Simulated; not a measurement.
The numbers below are computed, except where a source is named.
All-electron atom: F4+ in [He] 2s2 6d1 (not the ground configuration).

Level of theory: scalar-relativistic Kohn-Sham, SCAN, spin-polarised, spherical densities, finite nucleus; open shells are filled with parallel spins first; meta-GGA in the generalised Kohn-Sham scheme; Fermi nuclear charge, rms radius 2.8976 fm (a radial shooting solver on a logarithmic mesh with Libxc functionals).

Energy parts (eV):
part                     energy
total                 -2407.409
kinetic                2409.339
electron-nucleus      -5169.686
Hartree                 541.150
exchange-correlation   -188.211

Orbitals (lengths in bohr, moments of r in powers of bohr):
| orbital | occ. | eigenvalue (eV) | <r^2> | <r> | <1/r> | <r^4> |
|---|---|---|---|---|---|---|
| 1s up | 1 | -819.7226 | 0.04118 | 0.1749 | 8.673 | 0.004399 |
| 1s down | 1 | -819.7198 | 0.04118 | 0.1749 | 8.673 | 0.004400 |
| 2s up | 1 | -141.1387 | 0.7628 | 0.8073 | 1.807 | 0.9823 |
| 2s down | 1 | -140.9419 | 0.7614 | 0.8065 | 1.809 | 0.9794 |
| 6d up | 1 | -9.0155 | 109.1 | 9.832 | 0.1471 | 15730 |

The highest occupied level is 6d up at -9.016 eV. The density falls to 0.001 e/bohr^3 at r = 1.91 bohr. Spin moment in Bohr magnetons: 1. The electron density at the nucleus is 481.3 e/bohr^3 (large components only). The spin density at the nucleus is -0.06329 e/bohr^3 (1s -0.00445, 2s -0.05884).

Run time: the run behind this took 0.25 s of wall time on one thread (processor not recorded).
